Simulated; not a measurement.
A short molecular-dynamics run on C9H16B⁻, a doped cluster cut from the lattice of diamond (B on a surface site).

```yaml
crystal:
  periodic: [false, false, false]
  atoms:
    - {symbol: C, position_ang: [0.012123, -1.767078, -0.003488]}
    - {symbol: C, position_ang: [-0.035393, -0.037549, -1.851453]}
    - {symbol: C, position_ang: [-1.767141, 0.002554, -0.005397]}
    - {symbol: C, position_ang: [0.009138, 0.011019, 1.767096]}
    - {symbol: C, position_ang: [-0.038200, 1.851449, 0.029532]}
    - {symbol: C, position_ang: [1.851560, -0.028138, 0.031288]}
    - {symbol: C, position_ang: [-0.894275, -0.900083, -0.903997]}
    - {symbol: C, position_ang: [0.910391, -0.891235, 0.896585]}
    - {symbol: B, position_ang: [0.944370, 0.948632, -0.951362]}
    - {symbol: C, position_ang: [-0.897144, 0.906434, 0.894758]}
    - {symbol: H, position_ang: [0.648574, -2.425502, -0.638122]}
    - {symbol: H, position_ang: [-0.615485, -2.441413, 0.628856]}
    - {symbol: H, position_ang: [0.553882, -0.711571, -2.521302]}
    - {symbol: H, position_ang: [-0.711877, 0.547271, -2.522716]}
    - {symbol: H, position_ang: [-2.438868, -0.628010, 0.626778]}
    - {symbol: H, position_ang: [-2.428156, 0.634870, -0.641466]}
    - {symbol: H, position_ang: [-0.618707, -0.619608, 2.442839]}
    - {symbol: H, position_ang: [0.643353, 0.649368, 2.424085]}
    - {symbol: H, position_ang: [-0.714650, 2.519468, -0.559027]}
    - {symbol: H, position_ang: [0.549297, 2.524799, 0.701606]}
    - {symbol: H, position_ang: [2.523630, -0.701619, -0.556058]}
    - {symbol: H, position_ang: [2.521252, 0.563534, 0.703359]}
    - {symbol: H, position_ang: [-1.576458, -1.586632, -1.468402]}
    - {symbol: H, position_ang: [1.479793, -1.571562, 1.580848]}
    - {symbol: H, position_ang: [1.670271, 1.677860, -1.682585]}
    - {symbol: H, position_ang: [-1.581311, 1.472751, 1.577749]}
basis:
  gaussian: {orbitals: "6-31G*"}
total_charge: -1
magnetization: {spin_polarized: true, initial_magnetization: 0}
hamiltonian: {xc: {name: PBE}}
md: {timestep: 2 fs, n_steps: 15, ensemble: nvt_langevin, temperature: 1000, initial_velocities: maxwell_boltzmann, friction: 0.01, seed: 627}
scf: {omitted_lower_state_checks: [starts]}
```

```sh
$ dft run in.yaml --threads 2 --pin off --events-out ev --progress --plain --max-ram 32768MiB --backend cuda --devices 0, --max-vram 18GiB
```

| step | time (fs) | potential energy (eV) | kinetic (eV) | T (K) |
| --- | --- | --- | --- | --- |
| 0 | 0.0 | -10257.1588 | 3.2315 | 962 |
| 1 | 2.0 | -10256.1196 | 2.5699 | 765 |
| 2 | 4.0 | -10255.7278 | 1.9031 | 566 |
| 3 | 6.0 | -10255.3521 | 1.5482 | 461 |
| 4 | 8.0 | -10254.8593 | 1.2084 | 360 |
| 5 | 10.0 | -10255.5783 | 1.8234 | 543 |
| 6 | 12.0 | -10255.6704 | 2.0925 | 623 |
| 7 | 14.0 | -10255.5633 | 2.0096 | 598 |
| 8 | 16.0 | -10255.8018 | 2.3062 | 686 |
| 9 | 18.0 | -10255.2159 | 1.8080 | 538 |
| 10 | 20.0 | -10255.0768 | 1.6708 | 497 |
| 11 | 22.0 | -10255.3147 | 1.8759 | 558 |
| 12 | 24.0 | -10254.8045 | 1.5943 | 474 |
| 13 | 26.0 | -10254.8019 | 1.6843 | 501 |
| 14 | 28.0 | -10254.8832 | 1.8128 | 539 |
| 15 | 30.0 | -10254.5879 | 1.5697 | 467 |

Velocities are drawn at the set temperature; a run this short doesn't reach equilibrium. Under Langevin dynamics the printed temperature counts 3N degrees of freedom, so it starts below the set value.

The 6-31G sets use Cartesian d functions. The highest occupied level of an anion often lies above zero with these methods, and sets without diffuse functions describe the outer electron poorly.

Frames (Å, forces in eV/Å):

```xyz
26
time=0.0 fs
C     0.012   -1.767   -0.003    0.005   -0.211   -0.004
C    -0.035   -0.038   -1.851    0.085    0.086   -0.130
C    -1.767    0.003   -0.005   -0.211    0.004   -0.004
C     0.009    0.011    1.767    0.004    0.004    0.211
C    -0.038    1.851    0.030    0.085    0.130   -0.087
C     1.852   -0.028    0.031    0.130    0.086   -0.086
C    -0.894   -0.900   -0.904   -0.134   -0.136   -0.142
C     0.910   -0.891    0.897    0.143   -0.134    0.135
B     0.944    0.949   -0.951    0.174    0.174   -0.174
C    -0.897    0.906    0.895   -0.134    0.142    0.135
H     0.649   -2.426   -0.638   -0.073    0.077    0.073
H    -0.615   -2.441    0.629    0.067    0.071   -0.068
H     0.554   -0.712   -2.521   -0.094    0.054    0.061
H    -0.712    0.547   -2.523    0.054   -0.094    0.061
H    -2.439   -0.628    0.627    0.071    0.068   -0.068
H    -2.428    0.635   -0.641    0.077   -0.073    0.073
H    -0.619   -0.620    2.443    0.067    0.067   -0.071
H     0.643    0.649    2.424   -0.073   -0.073   -0.077
H    -0.715    2.519   -0.559    0.054   -0.060    0.094
H     0.549    2.525    0.702   -0.094   -0.061   -0.054
H     2.524   -0.702   -0.556   -0.061    0.053    0.094
H     2.521    0.564    0.703   -0.060   -0.094   -0.053
H    -1.576   -1.587   -1.468    0.054    0.054    0.060
H     1.480   -1.572    1.581   -0.061    0.053   -0.054
H     1.670    1.678   -1.683   -0.129   -0.129    0.130
H    -1.581    1.473    1.578    0.054   -0.060   -0.054
26
time=2.0 fs
C     0.024   -1.763    0.011   -0.651    0.116    0.078
C    -0.039   -0.053   -1.856   -2.477    3.797    1.716
C    -1.776   -0.011    0.004   -1.278    1.212   -0.329
C     0.013    0.015    1.758    1.287   -0.112    0.951
C    -0.059    1.845   -0.003    1.869   -0.754    2.687
C     1.865   -0.011    0.024   -2.808    1.563    1.761
C    -0.901   -0.900   -0.919    0.412    0.682    1.285
C     0.924   -0.899    0.894   -0.501    1.037    0.163
B     0.921    0.945   -0.965    0.049   -0.517    0.383
C    -0.877    0.894    0.912    0.149   -0.385   -0.913
H     0.718   -2.259   -0.661    0.157   -1.108   -0.304
H    -0.559   -2.478    0.695    0.442    0.407   -0.989
H     0.466   -0.641   -2.509    1.936   -2.300   -2.493
H    -0.720    0.658   -2.498    0.623   -1.160    0.686
H    -2.440   -0.645    0.666    0.220    0.270   -0.487
H    -2.488    0.698   -0.651    1.146   -1.311    1.114
H    -0.602   -0.583    2.481    0.097   -0.048   -0.272
H     0.680    0.663    2.427   -0.536   -0.418   -0.582
H    -0.807    2.431   -0.462   -0.946    1.490   -1.085
H     0.551    2.491    0.778   -0.796   -0.467   -1.372
H     2.551   -0.578   -0.478    2.140   -2.143   -1.869
H     2.464    0.594    0.707    0.338    0.500    0.490
H    -1.530   -1.531   -1.519   -0.921   -1.029   -0.374
H     1.429   -1.560    1.606    0.586   -0.431    0.205
H     1.624    1.618   -1.667    0.544    0.612   -0.620
H    -1.428    1.459    1.658   -1.079    0.498    0.168
26
time=6.0 fs
C     0.050   -1.758    0.034    1.018    0.085   -2.394
C    -0.056   -0.047   -1.860    0.810    0.171   -0.940
C    -1.807   -0.031    0.016    0.595    0.463    0.798
C     0.019    0.018    1.752    2.686   -1.152    0.972
C    -0.080    1.822   -0.035   -1.812    0.210    1.811
C     1.872    0.036    0.033    0.514   -0.329    0.686
C    -0.915   -0.904   -0.939   -0.195   -0.553    1.039
C     0.947   -0.899    0.897   -0.202    1.033    1.129
B     0.874    0.938   -0.985    1.710   -0.412   -0.178
C    -0.837    0.866    0.938   -1.555    0.542   -1.052
H     0.853   -2.083   -0.710   -1.032   -1.204    0.563
H    -0.371   -2.530    0.724   -0.305   -0.081   -0.966
H     0.480   -0.684   -2.705   -0.869    0.890    1.385
H    -0.686    0.721   -2.347   -0.439   -0.436   -0.606
H    -2.420   -0.673    0.690   -0.107   -0.031   -0.297
H    -2.471    0.655   -0.552   -0.058   -0.176    0.038
H    -0.574   -0.511    2.511   -0.318   -0.740    0.001
H     0.682    0.637    2.407   -0.010    0.196   -0.229
H    -1.038    2.391   -0.399    1.836    0.012   -0.190
H     0.457    2.403    0.758    0.154    0.743   -0.840
H     2.766   -0.529   -0.474   -1.417    0.495    0.540
H     2.368    0.712    0.789    0.033   -0.170   -0.385
H    -1.509   -1.531   -1.663   -0.226   -0.300    1.086
H     1.433   -1.588    1.652    0.313    0.258   -0.569
H     1.622    1.585   -1.717    0.070    0.419   -0.240
H    -1.267    1.457    1.806   -1.195    0.069   -1.163
26
time=10.0 fs
C     0.093   -1.753    0.020    0.576    0.221   -2.039
C    -0.071   -0.023   -1.872   -0.152   -0.790    0.082
C    -1.829   -0.046    0.039    1.404    0.167    0.419
C     0.056    0.005    1.765    0.213   -1.227    1.459
C    -0.109    1.803   -0.058   -2.076   -0.122    1.112
C     1.880    0.077    0.048    0.051    0.192    1.347
C    -0.929   -0.926   -0.939   -0.127   -0.360    0.610
C     0.968   -0.887    0.927    0.196    0.380   -0.129
B     0.855    0.915   -0.989    2.575    0.751   -0.984
C    -0.830    0.861    0.956   -1.758    0.059   -1.529
H     0.828   -2.119   -0.713    0.069   -0.644   -0.255
H    -0.193   -2.630    0.607   -1.103   -0.262   -0.045
H     0.427   -0.600   -2.722   -0.509    0.322    0.759
H    -0.751    0.726   -2.271   -0.595    0.077   -0.974
H    -2.416   -0.724    0.666   -0.304   -0.296    0.350
H    -2.540    0.617   -0.483    0.058    0.032   -0.218
H    -0.615   -0.524    2.542    0.807   -0.068   -0.793
H     0.696    0.647    2.365    0.434    0.509    0.544
H    -1.062    2.362   -0.398    1.383   -0.113   -0.600
H     0.385    2.474    0.621    0.930    1.171    0.344
H     2.818   -0.432   -0.365   -1.049    0.111    0.084
H     2.303    0.818    0.811   -0.072   -0.415   -0.609
H    -1.558   -1.588   -1.658    0.413    0.265    1.459
H     1.515   -1.589    1.627    0.035    0.374   -0.412
H     1.636    1.600   -1.819   -0.695   -0.238    0.727
H    -1.331    1.471    1.757   -0.705   -0.096   -0.708
26
time=14.0 fs
C     0.141   -1.742   -0.016   -0.671   -1.729   -0.683
C    -0.109    0.006   -1.870   -2.882    0.938    1.135
C    -1.823   -0.051    0.064   -0.796   -0.281   -0.092
C     0.095   -0.022    1.801   -0.184    2.069    1.086
C    -0.161    1.787   -0.060    2.499    1.285    2.019
C     1.879    0.115    0.074   -3.083    0.208    0.817
C    -0.951   -0.945   -0.925    1.851    1.859    1.682
C     0.984   -0.876    0.964    0.483    0.441   -2.617
B     0.870    0.902   -0.999    0.895    0.901    0.011
C    -0.854    0.861    0.959   -0.560   -0.761   -1.741
H     0.790   -2.261   -0.750    0.512    0.575   -0.253
H    -0.192   -2.736    0.479   -0.657    1.399    0.053
H     0.334   -0.472   -2.691    0.929   -1.557   -1.587
H    -0.879    0.736   -2.351    0.768   -0.838    0.361
H    -2.431   -0.800    0.677    0.471    0.678   -0.045
H    -2.677    0.624   -0.450    1.845   -1.163    0.589
H    -0.562   -0.554    2.504    0.113   -0.465    0.374
H     0.763    0.709    2.396   -0.770   -0.857   -0.312
H    -0.964    2.329   -0.512   -0.952    0.616   -1.171
H     0.414    2.687    0.507   -0.808   -1.623   -0.557
H     2.764   -0.337   -0.249    1.683   -1.401   -1.134
H     2.228    0.882    0.749    0.415    0.811    0.764
H    -1.582   -1.600   -1.484   -0.771   -1.137   -0.475
H     1.634   -1.527    1.538    0.257   -0.554    0.683
H     1.587    1.557   -1.794   -0.094    0.315    0.154
H    -1.499    1.463    1.585   -0.492    0.269    0.940
26
time=18.0 fs
C     0.181   -1.743   -0.054    0.024   -0.852   -1.509
C    -0.184    0.037   -1.858    1.596   -3.139   -1.947
C    -1.811   -0.046    0.092    2.403   -2.564    0.787
C     0.129   -0.029    1.856   -2.807   -0.375   -1.288
C    -0.190    1.784   -0.036    0.585    2.247   -1.974
C     1.849    0.149    0.110    1.337   -0.811   -0.411
C    -0.953   -0.943   -0.895    0.985    0.316    0.281
C     1.016   -0.882    0.961    0.864    0.432   -1.423
B     0.896    0.897   -1.006   -1.463    0.002    1.254
C    -0.880    0.858    0.943   -1.613    0.576    0.539
H     0.854   -2.314   -0.830   -0.507    1.408    0.899
H    -0.293   -2.644    0.361   -0.417    0.000    0.962
H     0.313   -0.521   -2.855   -0.751    0.327    2.203
H    -0.874    0.626   -2.420   -1.153    1.219   -0.285
H    -2.339   -0.775    0.731   -0.264    0.017    0.429
H    -2.547    0.533   -0.387   -1.149    1.057   -1.152
H    -0.498   -0.679    2.522    0.214    0.398    0.022
H     0.721    0.654    2.406    0.883    0.840    1.156
H    -0.975    2.370   -0.729    0.807   -1.390    1.047
H     0.324    2.725    0.338   -0.094   -0.845    0.797
H     2.865   -0.388   -0.245   -1.763    0.922    0.360
H     2.176    1.025    0.753    0.127   -0.802   -0.089
H    -1.653   -1.732   -1.344    0.685    0.696    0.047
H     1.763   -1.499    1.542   -0.815   -0.033   -0.011
H     1.577    1.573   -1.664    0.844    1.212   -1.128
H    -1.702    1.483    1.499    1.442   -0.862    0.432
26
time=22.0 fs
C     0.219   -1.758   -0.099   -2.056    1.296    1.702
C    -0.243    0.035   -1.869    0.863   -1.392   -2.202
C    -1.766   -0.064    0.131    0.114   -1.344   -1.034
C     0.125   -0.035    1.893   -0.625    0.496   -0.856
C    -0.199    1.794   -0.026    0.052   -0.842   -2.453
C     1.843    0.169    0.125   -0.277   -0.212   -0.430
C    -0.937   -0.940   -0.866    0.527   -0.063    0.049
C     1.058   -0.884    0.929   -0.843    1.425    0.118
B     0.903    0.898   -0.988   -0.855    1.746   -0.046
C    -0.919    0.864    0.941    0.922    0.164    1.066
H     0.874   -2.171   -0.835    0.691   -0.731   -0.777
H    -0.439   -2.534    0.380    1.024   -0.200    0.243
H     0.212   -0.551   -2.774   -0.244    0.083    1.214
H    -0.984    0.641   -2.497    0.332   -0.033    1.080
H    -2.283   -0.749    0.826   -0.574    0.001   -0.004
H    -2.472    0.590   -0.451   -0.020   -0.697    0.261
H    -0.386   -0.752    2.592   -0.284    0.581   -0.244
H     0.760    0.670    2.521   -0.476   -0.618   -0.515
H    -0.920    2.260   -0.777   -0.056   -0.625    0.611
H     0.256    2.685    0.301    1.040    1.377    1.735
H     2.758   -0.332   -0.193    0.667   -0.091   -0.626
H     2.159    1.046    0.741    0.142   -0.503    0.245
H    -1.640   -1.802   -1.228    0.758    1.287   -0.242
H     1.803   -1.445    1.543   -0.559   -0.484    0.008
H     1.686    1.747   -1.586   -0.756   -0.604   -0.145
H    -1.723    1.445    1.442    0.492   -0.016    1.242
26
time=26.0 fs
C     0.238   -1.754   -0.120   -0.286    1.500    1.088
C    -0.294    0.014   -1.884   -0.298    1.710    1.639
C    -1.715   -0.100    0.166   -1.735   -0.094   -0.869
C     0.111   -0.024    1.916    0.269    0.348   -1.193
C    -0.198    1.786   -0.042    2.492    0.849    1.928
C     1.835    0.189    0.143    0.349   -0.930   -2.093
C    -0.908   -0.938   -0.829    1.186    1.092    0.744
C     1.097   -0.866    0.891   -2.379    0.576    1.528
B     0.907    0.922   -0.974   -0.850    2.001   -0.276
C    -0.937    0.880    0.962    2.176   -0.460    1.280
H     0.963   -2.074   -0.922   -0.712   -0.734    0.634
H    -0.446   -2.470    0.426    1.500   -0.582   -0.232
H     0.145   -0.622   -2.570    1.102   -1.486   -2.424
H    -1.090    0.703   -2.419    1.206   -1.104    0.798
H    -2.299   -0.705    0.917   -0.151   -0.012   -0.740
H    -2.396    0.579   -0.496    0.158   -1.266    0.946
H    -0.337   -0.709    2.666   -0.802   -0.141   -0.444
H     0.748    0.597    2.608   -0.126    0.102   -0.816
H    -0.918    2.084   -0.749   -1.527    1.202   -1.070
H     0.258    2.758    0.464   -0.747   -1.475   -0.585
H     2.746   -0.277   -0.255    0.555   -0.160   -0.434
H     2.174    0.977    0.777    0.516    0.907    0.996
H    -1.545   -1.757   -1.133   -0.888   -0.382   -1.157
H     1.784   -1.465    1.534   -0.281   -0.328   -0.083
H     1.697    1.862   -1.567   -1.051   -1.265    0.083
H    -1.717    1.434    1.519    0.324    0.133    0.753
26
time=30.0 fs
C     0.251   -1.729   -0.112    1.183    0.910   -0.451
C    -0.340    0.003   -1.882    5.676   -3.723    1.882
C    -1.692   -0.144    0.191   -0.392   -0.444    2.029
C     0.097   -0.008    1.915   -0.468   -0.766   -2.272
C    -0.179    1.788   -0.054   -2.265    0.372    0.445
C     1.833    0.204    0.144    3.769    0.949   -1.301
C    -0.878   -0.940   -0.786   -0.216   -0.744   -0.539
C     1.116   -0.843    0.880   -3.158   -0.264    1.474
B     0.900    0.968   -0.969   -1.391    0.356    0.223
C    -0.928    0.888    0.999    1.275   -0.939    1.162
H     0.964   -2.106   -0.952   -0.935   -0.019    1.232
H    -0.266   -2.510    0.439    0.269   -0.944    0.289
H     0.195   -0.825   -2.566   -1.237    2.070    0.126
H    -1.067    0.645   -2.225   -1.906    1.430   -1.820
H    -2.336   -0.712    0.919    0.202   -0.285   -0.564
H    -2.305    0.416   -0.444   -2.058    1.118   -1.058
H    -0.387   -0.642    2.685   -0.791   -0.614   -0.657
H     0.692    0.532    2.603    1.400    1.613    0.487
H    -1.067    2.049   -0.809    1.360    0.601    1.451
H     0.143    2.669    0.553    0.151    0.243   -0.662
H     2.832   -0.260   -0.401   -1.732    0.746    1.167
H     2.255    1.014    0.923   -0.492   -1.330   -1.438
H    -1.595   -1.723   -1.207    0.384    0.426    0.025
H     1.698   -1.528    1.514    0.403   -0.108    0.183
H     1.572    1.829   -1.542    0.036   -0.207   -0.621
H    -1.676    1.440    1.697    0.934   -0.447   -0.791
```

Hardware: 2 threads of AMD EPYC 7R13 on a shared host and a share (18 GiB) of an NVIDIA H100 80GB HBM3. Wall time 41 s, peak host memory 0.9 GiB.
